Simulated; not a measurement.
HAlClS, SMILES `[SH][Al-][Cl]` (charge -1, multiplicity 3).

Cartesian coordinates (Å):
SMILES: [SH][Al-][Cl]
```xyz
4

S     -1.3278     0.3540     0.4984
Al     0.7210     0.7790    -0.3744
Cl     2.3881    -0.5540     0.2384
H     -1.7812    -0.5790    -0.3624
```
Charge -1, spin multiplicity 3.

Give the CASSCF energy and the corrected energy for frozen-core SC-NEVPT2@CASSCF(2e,2o)/aug-cc-pVTZ // PBE0-D3(BJ)/def2-TZVPD.


The CASSCF energy comes out as -1099.6818 Ha and the corrected energy is -1100.1137 Ha. A triplet in a (2e,2o) space is a single configuration, so the natural occupations are 1.00, 1.00 by construction and the CASSCF energy equals the restricted open-shell Hartree–Fock energy.
